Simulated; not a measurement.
Ionisation ladder of americium, from Am I to Am XXII. Each ion is in the ground configuration listed by NIST, and IE = E(next ion) - E(this ion). All-electron calculation, Dirac Kohn-Sham, PBE, spin-unpolarised, spherical densities, finite nucleus; open shells fill j = l - 1/2 first; Fermi nuclear charge, rms radius 5.9048 fm. Program: a radial shooting solver on a logarithmic mesh with Libxc functionals.

| species | configuration | E (hartree) | IE, Delta-SCF (eV) | IE, NIST (eV) | kind | error (eV) |
|---|---|---|---|---|---|---|
| Am I | [Rn] 5f7 7s2 | -30496.1687 | 6.375 | 5.974 | exp. | +0.402 |
| Am II | [Rn] 5f7 7s1 | -30495.9344 | 11.832 | 11.7 | semi-emp. | +0.132 |
| Am III | [Rn] 5f7 | -30495.4996 | 21.591 | 21.7 | semi-emp. | -0.109 |
| Am IV | [Rn] 5f6 | -30494.7062 | 37.132 | 36.8 | semi-emp. | +0.332 |
| Am V | [Rn] 5f5 | -30493.3416 | 52.960 | 50 | theory | +2.960 |
| Am VI | [Rn] 5f4 | -30491.3954 | 69.995 | 68 | theory | +2.095 |
| Am VII | [Rn] 5f3 | -30488.8231 | 94.458 | 95 | theory | -0.542 |
| Am VIII | [Hg] 5f3 6p5 | -30485.3518 | 108.43 | 110 | theory | -1.6 |
| Am IX | [Hg] 5f3 6p4 | -30481.3670 | 122.74 | 125 | theory | -2.3 |
| Am X | [Hg] 5f3 6p3 | -30476.8565 | 137.34 | 141 | theory | -3.7 |
| Am XI | [Hg] 5f3 6p2 | -30471.8093 | 153.53 | 163 | theory | -9.5 |
| Am XII | [Hg] 5f2 6p2 | -30466.1673 | 174.91 | 184 | theory | -9.1 |
| Am XIII | [Hg] 5f1 6p2 | -30459.7394 | 197.05 | 206 | theory | -8.9 |
| Am XIV | [Hg] 6p2 | -30452.4978 | 226.73 | 225 | theory | +1.7 |
| Am XV | [Hg] 6p1 | -30444.1655 | 244.54 | 242 | theory | +2.5 |
| Am XVI | [Hg] | -30435.1790 | 289.34 | 284 | theory | +5.3 |
| Am XVII | [Xe] 4f14 5d10 6s1 | -30424.5461 | 308.59 | 305 | theory | +3.6 |
| Am XVIII | [Xe] 4f14 5d10 | -30413.2055 | 424.91 | 424 | theory | +0.9 |
| Am XIX | [Xe] 4f14 5d9 | -30397.5904 | 453.54 | 451 | theory | +2.5 |
| Am XX | [Xe] 4f14 5d8 | -30380.9231 | 482.59 | 481 | theory | +1.6 |
| Am XXI | [Xe] 4f14 5d7 | -30363.1882 | 512.05 | 511 | theory | +1.1 |
| Am XXII | [Xe] 4f14 5d6 | -30344.3705 | 541.91 | 541 | theory | +0.9 |

Reference values: NIST Atomic Spectra Database (exp. = measured, semi-emp. = semi-empirical, theory = theoretical value adopted there). Errors are taken from the NIST values before rounding. The ionisation energy per charge of the ion left behind rises most, in proportion, at Am XVIII ([Xe] 4f14 5d10), from 18.152 to 23.606 eV. Against the entries that are not theoretical the mean signed error is +2.1 % and the largest +6.7 %. Spin polarisation and multiplet splitting are left out, so open shells lie too high by an amount that depends on their filling.

Beside tabulated values, note that spin-unpolarised runs miss the spin-polarisation part of the exchange energy of open shells.

Cost: 23 timed runs behind this needed 0.14 to 2.6 s of wall time each (median 0.17 s), on one thread (processor not recorded).
